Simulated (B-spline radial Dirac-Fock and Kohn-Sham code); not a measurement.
# What relativity does to the binding energies of Th⁶²⁺

System: Th⁶²⁺, [Ar] 3d10.

Both columns are ΔSCF binding energies of the configuration average from a radial atomic solver: non-relativistic Hartree-Fock with a point nucleus, and Dirac-Fock with a finite nucleus and the Coulomb interaction alone, averaged over the two j levels with weights 2j+1.

```tsv
shell	Hartree-Fock (eV)	Dirac-Fock (eV)	shift (eV)	shift (%)
1s	100379.6	114290.1	+13910.44	+13.86
2s	20529.2	24428.0	+3898.81	+18.99
2p	19964.5	21364.1	+1399.62	+7.01
3s	7736.1	8830.5	+1094.42	+14.15
3p	7473.4	7938.6	+465.16	+6.22
3d	7004.2	7048.4	+44.26	+0.63
```

Relativity binds 1s, 2s, 2p, 3s, 3p, 3d more strongly, among those listed most of all 2s in relative terms.

Values without a named source are computed, but for edge energies of neutral atoms, which are taken from tables.
